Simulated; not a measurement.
Reactions of AlFH₅NSi, SMILES `[NH2][Al]([F])[SiH3]`.

Program: an electronic-structure code. Geometries: PBE0-D4/def2-TZVP. ΔE: electronic, gas phase. CBS: MP2 limit from def2 TZ/QZ plus the TZ coupled-cluster correction, frozen cores. This one scheme is used for every species. def2 core potentials past Kr. For Br, Ge, In, Sn, Te outer-core shells are correlated without core-valence functions, which leaves a few kJ/mol of doubt a bond. Scalar relativity is left out up to krypton. One conformer a species, not always the lowest.

Problem. Order these by ΔE at CCSD(T)/CBS, lowest first. (An estimate is asked.)
A. `[NH2][Al]([F])[SiH3]` + `[Cl][In]([Cl])[Br]` → `[NH2][Al]([F])[Br]` + `[SiH3][In]([Cl])[Cl]`
B. `[NH2][Al]([F])[SiH3]` + `CO[SiH2][SnH3]` → `C[O][Al]([NH2])[SiH3]` + `F[SiH2][SnH3]`
C. `[NH2][Al]([F])[SiH3]` + `[NH2][GeH2][SiH2]O` → `[NH2][Al]([SiH3])[SiH2]O` + `[NH2][GeH2][F]`
D. `[NH2][Al]([F])[SiH3]` + H₂Te → `[NH2][Al]([F])[TeH]` + SiH₄
E. `[NH2][Al]([F])[SiH3]` + `CB(C)N` → `[NH2][Al]([NH2])[F]` + `CB(C)[SiH3]`
F. `[NH2][Al]([F])[SiH3]` + `O[SiH3]` → `[NH2][Al]([F])[O][SiH3]` + SiH₄
G. `[NH2][Al]([F])[SiH3]` + `O[SiH](F)S` → `[NH2][Al]([OH])[F]` + `F[SiH]([SiH3])S`
H. `[NH2][Al]([F])[SiH3]` + PH₃ → `[NH2][Al]([F])[PH2]` + SiH₄

Solution. F (-1.56 eV), D (-1.11 eV), A (-0.79 eV), H (-0.41 eV), G (-0.04 eV), B (+0.22 eV), E (+0.79 eV), C (+1.38 eV).

Largest T1 diagnostic: 0.013, for `[NH2][Al]([SiH3])[SiH2]O`.

Wall-clock times of runs on species here (3 to 13 atoms): PBE0-D4/def2-TZVP relaxation (23 runs), 1.4 s to 2 min each; PBE0-D4/def2-TZVP vibrational analysis (20 runs), 1.5 s to 4 min each. They ran on 2 to 4 threads of various AMD EPYC, Arm Neoverse and Intel Xeon processors (where recorded). Some hosts were shared with other jobs. The program was a development build.
